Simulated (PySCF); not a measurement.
PySCF input for C₃H₂, SMILES [C]([C])[CH2] (connectivity only; charge and spin as stated), neutral, multiplicity 1, CAM-B3LYP/def2-TZVPD. Coordinates come from a PBE0-D3(BJ)/def2-TZVP optimisation.

```python
import numpy as np
from pyscf import gto, scf, dft, lo
from pyscf.data import radii
from pyscf.prop.polarizability import rks as pol

mol = gto.M(
    atom='''
    C    -0.00000000   -0.00000000   -1.11899036
    C     0.00000000    0.00000000    0.20004916
    H    -0.00000000    0.92757854   -1.68814898
    H    -0.00000000   -0.92757854   -1.68814898
    C    -0.00000000    0.00000000    1.48165752
    ''',
    basis='def2-TZVPD',
    charge=0,
    spin=0,
    symmetry=True,
    max_memory=1600,
    verbose=4,
)
mf = dft.RKS(mol, xc='cam-b3lyp').density_fit(auxbasis='def2-universal-jkfit')
mf.grids.level = 3
mf.conv_tol = 1e-10
mf.max_cycle = 100
mf.kernel()
mf.analyze()

# [left out here: the lines that compute and print the populations, bond orders and multipoles]
```

It prints:

```
PySCF version 2.14.0

[INPUT] verbose = 4
[INPUT] num. atoms = 5
[INPUT] num. electrons = 20
[INPUT] charge = 0
[INPUT] spin (= nelec alpha-beta = 2S) = 0
[INPUT] symmetry True subgroup None
[INPUT] Mole.unit = angstrom
[INPUT] Symbol           X                Y                Z      unit          X                Y                Z       unit  Magmom
[INPUT]  1 C      0.000000000000   0.000000000000  -1.118990360000 AA    0.000000000000   0.000000000000  -2.114585316428 Bohr   0.0
[INPUT]  2 C      0.000000000000   0.000000000000   0.200049160000 AA    0.000000000000   0.000000000000   0.378038123849 Bohr   0.0
[INPUT]  3 H      0.000000000000   0.927578540000  -1.688148980000 AA    0.000000000000   1.752869399624  -3.190139229664 Bohr   0.0
[INPUT]  4 H      0.000000000000  -0.927578540000  -1.688148980000 AA    0.000000000000  -1.752869399624  -3.190139229664 Bohr   0.0
[INPUT]  5 C      0.000000000000   0.000000000000   1.481657520000 AA    0.000000000000   0.000000000000   2.799926923202 Bohr   0.0

nuclear repulsion = 47.6937617652863
point group symmetry = C2v
symmetry origin: [ 0.00000000e+00  0.00000000e+00 -3.77945217e-09]
symmetry axis x: [1. 0. 0.]
symmetry axis y: [0. 1. 0.]
symmetry axis z: [0. 0. 1.]
num. orbitals of irrep A1 = 58
num. orbitals of irrep A2 = 14
num. orbitals of irrep B1 = 26
num. orbitals of irrep B2 = 31
number of shells = 49
number of NR pGTOs = 178
number of NR cGTOs = 129
basis = def2-TZVPD
ecp = {}


[settings echo left out]
init E= -115.551221627472
HOMO (B2) = -0.283871208998533  LUMO (B1) = -0.175352632327556  gap/eV = 2.95294
cycle= 1 E= -115.269901525687  delta_E= 0.281  |g|=  0.3  |ddm|=  2.3
HOMO (A1) = -0.282649174985913  LUMO (B1) = -0.102407305363155  gap/eV = 4.90463
cycle= 2 E= -115.244147653497  delta_E= 0.0258  |g|= 0.466  |ddm|= 1.84
HOMO (B2) = -0.336415780738675  LUMO (B1) = -0.105738462837975  gap/eV = 6.27705
cycle= 3 E= -115.303277033573  delta_E= -0.0591  |g|= 0.0332  |ddm|= 0.58
HOMO (B2) = -0.345289880267508  LUMO (B1) = -0.10698759258192  gap/eV = 6.48454
cycle= 4 E= -115.303533418989  delta_E= -0.000256  |g|= 0.0276  |ddm|= 0.0854
HOMO (B2) = -0.343216576701059  LUMO (B1) = -0.104790352743184  gap/eV = 6.48791
cycle= 5 E= -115.303732970355  delta_E= -0.0002  |g|= 0.0077  |ddm|= 0.0432
HOMO (B2) = -0.342905176289772  LUMO (B1) = -0.103863169582669  gap/eV = 6.50466
cycle= 6 E= -115.303753331579  delta_E= -2.04e-05  |g|= 0.00242  |ddm|= 0.0127
HOMO (B2) = -0.343523116747235  LUMO (B1) = -0.104253417372668  gap/eV = 6.51086
cycle= 7 E= -115.303756791441  delta_E= -3.46e-06  |g|= 0.000924  |ddm|= 0.00857
HOMO (B2) = -0.343588136196086  LUMO (B1) = -0.104171858448543  gap/eV = 6.51485
cycle= 8 E= -115.30375727679  delta_E= -4.85e-07  |g|= 0.000127  |ddm|= 0.00327
HOMO (B2) = -0.34360694978508  LUMO (B1) = -0.104169656095313  gap/eV = 6.51542
cycle= 9 E= -115.303757286511  delta_E= -9.72e-09  |g|= 2.09e-05  |ddm|= 0.000577
HOMO (B2) = -0.343606199413761  LUMO (B1) = -0.104168112212727  gap/eV = 6.51544
cycle= 10 E= -115.303757286666  delta_E= -1.55e-10  |g|= 3.19e-06  |ddm|= 0.000223
HOMO (B2) = -0.34360653080653  LUMO (B1) = -0.10416796563401  gap/eV = 6.51546
cycle= 11 E= -115.30375728667  delta_E= -4.09e-12  |g|= 9.21e-07  |ddm|= 4.96e-05
HOMO (B2) = -0.343606329626481  LUMO (B1) = -0.104167945896617  gap/eV = 6.51545
Extra cycle  E= -115.303757286669  delta_E= 1.71e-13  |g|= 1.17e-06  |ddm|= 5.04e-06
converged SCF energy = -115.303757286669
**** SCF Summaries ****
Total Energy =                        -115.303757286669438
Nuclear Repulsion Energy =              47.693761765286254
One-electron Energy =                 -247.877994444283388
Two-electron Energy =                   84.880475392327696
Two-electron Coulomb Energy =          101.653419488780273
DFT Exchange-Correlation Energy =      -16.772944096452584
HOMO-LUMO gap [eV] =                     6.515450287678199
Wave-function symmetry = A1
occupancy for each irrep:     A1   A2   B1   B2
                               7    0    1    2
**** MO energy ****
MO #1 (A1 #1), energy= -10.3394054952495 occ= 2
MO #2 (A1 #2), energy= -10.2969679318624 occ= 2
MO #3 (A1 #3), energy= -10.2654670134765 occ= 2
MO #4 (A1 #4), energy= -0.906597255360218 occ= 2
MO #5 (A1 #5), energy= -0.792261790232967 occ= 2
MO #6 (A1 #6), energy= -0.611055480284143 occ= 2
MO #7 (B2 #1), energy= -0.568473321741236 occ= 2
MO #8 (B1 #1), energy= -0.412880825504735 occ= 2
MO #9 (A1 #7), energy= -0.361727066151889 occ= 2
MO #10 (B2 #2), energy= -0.343606329626481 occ= 2
MO #11 (B1 #2), energy= -0.104167945896617 occ= 0
MO #12 (A1 #8), energy= 0.0213434297428208 occ= 0
MO #13 (B2 #3), energy= 0.0558212141755154 occ= 0
MO #14 (A1 #9), energy= 0.0675345775520704 occ= 0
MO #15 (B2 #4), energy= 0.109997501928975 occ= 0
MO #16 (A1 #10), energy= 0.110480348509866 occ= 0
MO #17 (B1 #3), energy= 0.114744439860668 occ= 0
MO #18 (A1 #11), energy= 0.128634323443729 occ= 0
MO #19 (B1 #4), energy= 0.168257656382862 occ= 0
[...]
MO #86 (B2 #21), energy= 2.5611620321485 occ= 0
MO #87 (A1 #41), energy= 2.56616607037194 occ= 0
MO #88 (B1 #18), energy= 2.57301412290666 occ= 0
MO #89 (B2 #22), energy= 2.58809543824599 occ= 0
MO #90 (A2 #9), energy= 2.65825919779223 occ= 0
MO #91 (B2 #23), energy= 2.67463814995376 occ= 0
MO #92 (A1 #42), energy= 2.71129502356459 occ= 0
MO #93 (A1 #43), energy= 2.77012634811667 occ= 0
MO #94 (B1 #19), energy= 2.77218752606036 occ= 0
MO #95 (B1 #20), energy= 2.89156079670516 occ= 0
MO #96 (A1 #44), energy= 2.90207437454424 occ= 0
MO #97 (B2 #24), energy= 2.9394082536813 occ= 0
MO #98 (B1 #21), energy= 2.96189898926759 occ= 0
MO #99 (A2 #10), energy= 2.97974331021742 occ= 0
MO #100 (B2 #25), energy= 3.09747055608377 occ= 0
MO #101 (A1 #45), energy= 3.13036287601953 occ= 0
MO #102 (A2 #11), energy= 3.14775501585113 occ= 0
MO #103 (B2 #26), energy= 3.17307671184482 occ= 0
MO #104 (A2 #12), energy= 3.25129310550371 occ= 0
MO #105 (B1 #22), energy= 3.2575852401423 occ= 0
MO #106 (A1 #46), energy= 3.25906808254105 occ= 0
MO #107 (A1 #47), energy= 3.34918985337873 occ= 0
MO #108 (A2 #13), energy= 3.35308930332874 occ= 0
MO #109 (A1 #48), energy= 3.39980957493469 occ= 0
MO #110 (B1 #23), energy= 3.40617922442701 occ= 0
MO #111 (B2 #27), energy= 3.41464612059942 occ= 0
MO #112 (B1 #24), energy= 3.49383671622504 occ= 0
MO #113 (A1 #49), energy= 3.51046763674362 occ= 0
MO #114 (B2 #28), energy= 3.68544216224193 occ= 0
MO #115 (A1 #50), energy= 3.90603701341584 occ= 0
MO #116 (A1 #51), energy= 3.94803875793923 occ= 0
MO #117 (A2 #14), energy= 3.97881712035402 occ= 0
MO #118 (B2 #29), energy= 4.1997565714371 occ= 0
MO #119 (A1 #52), energy= 4.32865899509028 occ= 0
MO #120 (B1 #25), energy= 4.40081938419459 occ= 0
MO #121 (B2 #30), energy= 4.49060997234349 occ= 0
MO #122 (A1 #53), energy= 4.72802424561117 occ= 0
MO #123 (B1 #26), energy= 5.03246002344367 occ= 0
MO #124 (B2 #31), energy= 5.0791828198011 occ= 0
MO #125 (A1 #54), energy= 5.14230324260237 occ= 0
MO #126 (A1 #55), energy= 5.28235438072316 occ= 0
MO #127 (A1 #56), energy= 22.1544950710712 occ= 0
MO #128 (A1 #57), energy= 22.5060503067033 occ= 0
MO #129 (A1 #58), energy= 23.5905514779548 occ= 0
 ** Mulliken pop on meta-lowdin orthogonal AOs  **
 ** Mulliken pop  **
pop of  0 C 1s            1.99988
pop of  0 C 2s            1.02815
pop of  0 C 3s            0.00410
pop of  0 C 4s            0.00163
pop of  0 C 5s            0.00055
pop of  0 C 6s            0.00020
pop of  0 C 2px           0.76736
pop of  0 C 2py           1.15349
pop of  0 C 2pz           1.10866
pop of  0 C 3px           0.00005
pop of  0 C 3py           0.00384
pop of  0 C 3pz           0.00505
pop of  0 C 4px           0.00011
pop of  0 C 4py           0.00015
pop of  0 C 4pz           0.00306
pop of  0 C 3dxy          0.00000
pop of  0 C 3dyz          0.00140
pop of  0 C 3dz^2         0.00299
pop of  0 C 3dxz          0.00063
pop of  0 C 3dx2-y2       0.00190
pop of  0 C 4dxy          0.00000
pop of  0 C 4dyz          0.00014
pop of  0 C 4dz^2         0.00030
pop of  0 C 4dxz          0.00012
pop of  0 C 4dx2-y2       0.00010
pop of  0 C 5dxy          0.00000
pop of  0 C 5dyz          0.00083
pop of  0 C 5dz^2         0.00108
pop of  0 C 5dxz          0.00001
pop of  0 C 5dx2-y2       0.00019
pop of  0 C 4f-3          0.00035
pop of  0 C 4f-2          0.00000
pop of  0 C 4f-1          0.00041
pop of  0 C 4f+0          0.00095
pop of  0 C 4f+1          0.00004
pop of  0 C 4f+2          0.00079
pop of  0 C 4f+3          0.00008
pop of  1 C 1s            1.99988
pop of  1 C 2s            0.93050
pop of  1 C 3s            0.00877
pop of  1 C 4s            0.00170
pop of  1 C 5s            0.00070
pop of  1 C 6s            0.00012
pop of  1 C 2px           0.97623
pop of  1 C 2py           1.07855
pop of  1 C 2pz           1.08613
pop of  1 C 3px           0.00000
pop of  1 C 3py           0.00389
pop of  1 C 3pz           0.00796
pop of  1 C 4px           0.00002
pop of  1 C 4py           0.00004
pop of  1 C 4pz           0.00111
pop of  1 C 3dxy          0.00000
pop of  1 C 3dyz          0.00085
pop of  1 C 3dz^2         0.00383
pop of  1 C 3dxz          0.00011
pop of  1 C 3dx2-y2       0.00001
pop of  1 C 4dxy          0.00000
pop of  1 C 4dyz          0.00062
pop of  1 C 4dz^2         0.00001
pop of  1 C 4dxz          0.00001
pop of  1 C 4dx2-y2       0.00000
pop of  1 C 5dxy          0.00000
pop of  1 C 5dyz          0.00011
pop of  1 C 5dz^2         0.00081
pop of  1 C 5dxz          0.00016
pop of  1 C 5dx2-y2       0.00001
pop of  1 C 4f-3          0.00000
pop of  1 C 4f-2          0.00000
pop of  1 C 4f-1          0.00104
pop of  1 C 4f+0          0.00416
pop of  1 C 4f+1          0.00094
pop of  1 C 4f+2          0.00002
pop of  1 C 4f+3          0.00000
pop of  2 H 1s            0.83115
pop of  2 H 2s            0.00550
pop of  2 H 3s            0.00316
pop of  2 H 2px           0.00015
pop of  2 H 2py           0.00102
pop of  2 H 2pz           0.00092
pop of  2 H 3px           0.00000
pop of  2 H 3py           0.00050
pop of  2 H 3pz           0.00101
pop of  3 H 1s            0.83115
pop of  3 H 2s            0.00550
pop of  3 H 3s            0.00316
pop of  3 H 2px           0.00015
pop of  3 H 2py           0.00102
pop of  3 H 2pz           0.00092
pop of  3 H 3px           0.00000
pop of  3 H 3py           0.00050
pop of  3 H 3pz           0.00101
pop of  4 C 1s            1.99989
pop of  4 C 2s            1.56718
pop of  4 C 3s            0.01844
pop of  4 C 4s            0.00108
pop of  4 C 5s            0.00019
pop of  4 C 6s            0.00006
pop of  4 C 2px           0.25215
pop of  4 C 2py           0.91319
pop of  4 C 2pz           1.33731
pop of  4 C 3px           0.00058
pop of  4 C 3py           0.00074
pop of  4 C 3pz           0.00362
pop of  4 C 4px           0.00026
pop of  4 C 4py           0.00084
pop of  4 C 4pz           0.00454
pop of  4 C 3dxy          0.00000
pop of  4 C 3dyz          0.00357
pop of  4 C 3dz^2         0.00952
pop of  4 C 3dxz          0.00074
pop of  4 C 3dx2-y2       0.00003
pop of  4 C 4dxy          0.00000
pop of  4 C 4dyz          0.00015
pop of  4 C 4dz^2         0.00055
pop of  4 C 4dxz          0.00002
pop of  4 C 4dx2-y2       0.00000
pop of  4 C 5dxy          0.00000
pop of  4 C 5dyz          0.00039
pop of  4 C 5dz^2         0.00050
pop of  4 C 5dxz          0.00006
pop of  4 C 5dx2-y2       0.00000
pop of  4 C 4f-3          0.00001
pop of  4 C 4f-2          0.00000
pop of  4 C 4f-1          0.00003
pop of  4 C 4f+0          0.00061
pop of  4 C 4f+1          0.00000
pop of  4 C 4f+2          0.00001
pop of  4 C 4f+3          0.00000
 [note: PySCF takes these on meta-Lowdin orbitals]
 ** Mulliken atomic charges  **
charge of    0C =     -0.08860
charge of    1C =     -0.10832
charge of    2H =      0.15659
charge of    3H =      0.15659
charge of    4C =     -0.11627
Dipole moment(X, Y, Z, Debye):  0.00000,  0.00000, -4.38058
Mulliken charges [-0.4857  0.347   0.2837  0.2837 -0.4287] spin [0. 0. 0. 0. 0.]
lowdin charges [ 0.0444 -0.2796  0.0743  0.0743  0.0866] spin [0. 0. 0. 0. 0.]
meta_lowdin charges [-0.0886 -0.1083  0.1566  0.1566 -0.1163] spin [0. 0. 0. 0. 0.]
IAO charges [-0.1545 -0.1131  0.1882  0.1882 -0.1088] spin [0. 0. 0. 0. 0.]
bond order C1-C2: Mayer 1.871, Wiberg (Lowdin) 2.068
bond order C1-H3: Mayer 0.861, Wiberg (Lowdin) 0.886
bond order C2-H3: Mayer 0.032, Wiberg (Lowdin) 0.251
bond order C1-H4: Mayer 0.861, Wiberg (Lowdin) 0.886
bond order C2-H4: Mayer 0.032, Wiberg (Lowdin) 0.251
bond order H3-H4: Mayer -0.009, Wiberg (Lowdin) 0.116
bond order C1-C5: Mayer 0.135, Wiberg (Lowdin) 0.667
bond order C2-C5: Mayer 0.973, Wiberg (Lowdin) 2.644
dipole / D [ 0.     -0.     -4.3806] traceless quadrupole (Buckingham) / D A [[ 1.1933  0.      0.    ]
 [ 0.      1.3096  0.    ]
 [ 0.      0.     -2.5029]]
ESP charges [-0.2849  0.3582  0.1861  0.1861 -0.4455]
Isotropic polarizability 37.7386560831
Polarizability anisotropy 31.5938563323
```

The run converged.
